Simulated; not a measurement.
The numbers below are computed, except where a source is named.
K, 19 electrons, occupied as [Ar] 4s1. Level of theory: non-relativistic Kohn-Sham, BLYP, spin-polarised, spherical densities, point nucleus; open shells are filled with parallel spins first (a radial shooting solver on a logarithmic mesh with Libxc functionals).

Normalised radial functions P(r) = r R(r), r in bohr:

| r | 2p down | 3s up | 3p up |
|---|---|---|---|
| 0.01052 | 0.0215 | 0.1370 | 0.0069 |
| 0.01392 | 0.0365 | 0.1693 | 0.0117 |
| 0.01827 | 0.0604 | 0.2032 | 0.0193 |
| 0.02417 | 0.1002 | 0.2373 | 0.0320 |
| 0.03198 | 0.1632 | 0.2641 | 0.0521 |
| 0.04198 | 0.2566 | 0.2737 | 0.0817 |
| 0.05554 | 0.3976 | 0.2531 | 0.1262 |
| 0.07348 | 0.5938 | 0.1861 | 0.1875 |
| 0.09646 | 0.8381 | 0.0660 | 0.2621 |
| 0.1276 | 1.1271 | -0.1112 | 0.3456 |
| 0.1689 | 1.4066 | -0.3115 | 0.4146 |
| 0.2216 | 1.5949 | -0.4639 | 0.4337 |
| 0.2933 | 1.6172 | -0.4865 | 0.3603 |
| 0.3849 | 1.4265 | -0.3065 | 0.1682 |
| 0.5093 | 1.0495 | 0.0827 | -0.1453 |
| 0.6739 | 0.6160 | 0.5548 | -0.5051 |
| 0.8846 | 0.2804 | 0.8976 | -0.7849 |
| 1.17 | 0.0878 | 0.9680 | -0.8876 |
| 1.549 | 0.0174 | 0.7572 | -0.7746 |
| 2.033 | 0.0021 | 0.4462 | -0.5403 |
| 2.689 | 0.0001 | 0.1880 | -0.2928 |
| 3.558 | 0.0000 | 0.0542 | -0.1201 |
| 4.671 | 0.0000 | 0.0103 | -0.0365 |
| 6.18 | 0.0000 | 0.0010 | -0.0069 |
| 8.112 | 0.0000 | 0.0001 | -0.0008 |
| 10.73 | 0.0000 | 0.0000 | 0.0000 |
| 14.2 | 0.0000 | 0.0000 | 0.0000 |

2p down: eigenvalue -279.91 eV, 0 radial nodes, <r> = 0.351 bohr, 90 % of the charge inside 0.581 bohr. 3s up: eigenvalue -34.718 eV, 2 radial nodes at r = 0.108, 0.484 bohr, <r> = 1.27 bohr, 90 % of the charge inside 1.93 bohr. 3p up: eigenvalue -18.578 eV, 1 radial node at r = 0.452 bohr, <r> = 1.44 bohr, 90 % of the charge inside 2.26 bohr.

Cost: the run behind this took 0.16 s of wall time on one thread (processor not recorded).
